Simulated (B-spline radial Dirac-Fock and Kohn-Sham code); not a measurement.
Model: Dirac-Fock orbitals of the configuration average with a finite nucleus. Program: a radial atomic solver.

**Question.** This computed X-ray form factor belongs to an atom or ion in its tabulated ground configuration. Which?

```csv
sin θ/λ (Å⁻¹),f₀
0.1,68.615
0.3,65.671
0.5,60.456
1,44.216
1.8,26.104
2,23.265
2.5,18.108
3.5,13.082
4,11.609
```

**Answer.** Mt⁴⁰⁺, with 69 electrons in [Xe] 4f14 5d1. f₀ tends to the number of electrons as s goes to zero, which the first rows give only roughly, and the rate of fall reflects the nuclear charge, 109.

**Question.** This computed X-ray form factor belongs to an atom or ion in its tabulated ground configuration. Which?

```
sin θ/λ (Å⁻¹)      f₀
          0.2  10.840
         0.47  10.183
         0.57   9.849
         0.86   8.750
          1.3   7.067
          1.6   6.025
         3.63   1.918
         4.46   1.450
         6.73   0.987
```

**Answer.** Se²³⁺, with 11 electrons in [Ne] 3s1. f₀ tends to the number of electrons as s goes to zero, which the first rows give only roughly, and the rate of fall reflects the nuclear charge, 34.

**Question.** This computed X-ray form factor belongs to an atom or ion in its tabulated ground configuration. Which?

```
sin θ/λ (Å⁻¹)      f₀
         0.27  22.609
         0.74  20.282
          1.1  17.590
         1.35  15.568
         1.66  13.155
         2.48   8.426
         3.04   6.681
         3.73   5.501
         4.56   4.595
```

**Answer.** Dy⁴³⁺, with 23 electrons in [Ar] 3d5. f₀ tends to the number of electrons as s goes to zero, which the first rows give only roughly, and the rate of fall reflects the nuclear charge, 66.

**Question.** This computed X-ray form factor belongs to an atom or ion in its tabulated ground configuration. Which?

```
sin θ/λ (Å⁻¹)      f₀
         0.05  29.979
         0.15  29.809
          0.2  29.662
         0.35  28.986
          0.5  27.998
          0.7  26.303
          1.2  21.178
          2.5  10.403
            6   3.811
```

**Answer.** Ta⁴³⁺, with 30 electrons in [Ar] 3d10 4s2. f₀ tends to the number of electrons as s goes to zero, which the first rows give only roughly, and the rate of fall reflects the nuclear charge, 73.
